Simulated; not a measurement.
Cost and result for the atomization energy of `CB(F)[SiH3]` (10 atoms, 9 bonds).

```xyz
10

C     0.6513    1.4595   -0.0730
B     0.0298    0.2359    0.6617
F    -0.0951    0.2767    1.9871
Si   -0.6231   -1.4715   -0.2558
H    -0.0497    1.8388   -0.8256
H     0.9340    2.2755    0.5952
H     1.5329    1.1422   -0.6426
H     0.1519   -2.6470    0.2330
H    -0.4716   -1.3979   -1.7352
H    -2.0604   -1.7122    0.0552
```

Charge 0, multiplicity 1. The structure was optimised at the PBE0-D4/def2-TZVP level. Program: an electronic-structure code. All runs use 2 threads of a server CPU on a shared host. Times are those of one run each, without the atoms' runs, and a repeat can differ threefold. Electronic energies, without spin–orbit coupling; frozen cores. CCSD(T)/CBS adds CCSD(T) − MP2 in def2-TZVPP to the MP2 limit, and its time is that of the two runs behind it. T1 = 0.013. HSE06 is the plane-wave form, built on full-range PBE exchange.

CCSD(T)/CBS is a level of theory with its own doubt, some kJ/mol a heavy atom from the limit and from the frozen cores, so smaller differences don't rank the functionals.

```
                           level  functions  wall time  atomization (kcal/mol)  difference from CCSD(T)/CBS  per bond
              PBE0-D4/def2-TZVPP        219      3.4 s                   856.1                          0.5       0.1
             BHLYP-D4/def2-TZVPP        219      3.5 s                   842.8                        -12.8      -1.4
             HSE06-D4/def2-TZVPP        219      3.8 s                   856.6                          1.0       0.1
           r2SCANh-D4/def2-TZVPP        219        6 s                   857.4                          1.8       0.2
             PBE-QIDH/def2-TZVPP        219        7 s                   852.2                         -3.4      -0.4
               B2PLYP/def2-TZVPP        219        7 s                   849.9                         -5.7      -0.6
                CCSD(T)/def2-SVP         90      9.5 s                   817.8                        -37.8      -4.2
              ωB97X-V/def2-TZVPP        219       11 s                   860.8                          5.2       0.6
               B97M-V/def2-TZVPP        219       12 s                   862.8                          7.2       0.8
ωB97M-V/def2-TZVPP (with forces)        219       16 s                   859.6                          4.0       0.4
                  MP2/def2-QZVPP        421       56 s                   855.7                          0.1       0.0
              CCSD(T)/def2-TZVPP        219    2.4 min                   837.5                        -18.1      -2.0
               CCSD(T)/CBS(def2)          –    3.3 min                   855.6                          0.0       0.0
```

In def2-TZVPP, CCSD(T) changes the Hartree–Fock value by +172.7 kcal/mol (the triples alone add +8.6 kcal/mol) and MP2 changes it by +180.1 kcal/mol; breaking electron pairs costs correlation energy, which Hartree–Fock lacks. From r2SCAN to r2SCAN0 (25 % exact exchange), in def2-TZVPP and without D4, the atomization energy moves by −9.3 kcal/mol: exact exchange takes away binding that semilocal exchange gives to molecules. At CCSD(T), def2-SVP lies −37.8 kcal/mol from the extrapolated value and def2-TZVPP −18.1 kcal/mol: correlation converges slowly with the basis, and small sets miss more of it in the bonded molecule than in its fragments.

Wall times of runs on species here (10 atoms): PBE0-D4/def2-SVP single point, 1.3 s; HSE06-D4/def2-TZVPP single point, 3.8 s; CCSD(T)/def2-SVP single point, 9.5 s; wB97M-V/def2-TZVPP single point, 16 s; wB97M-V/def2-QZVPP single point, 39 s; CCSD(T)/def2-TZVPP single point, 2.4 min. They ran on 2 threads (processor not recorded). The program was a development build.
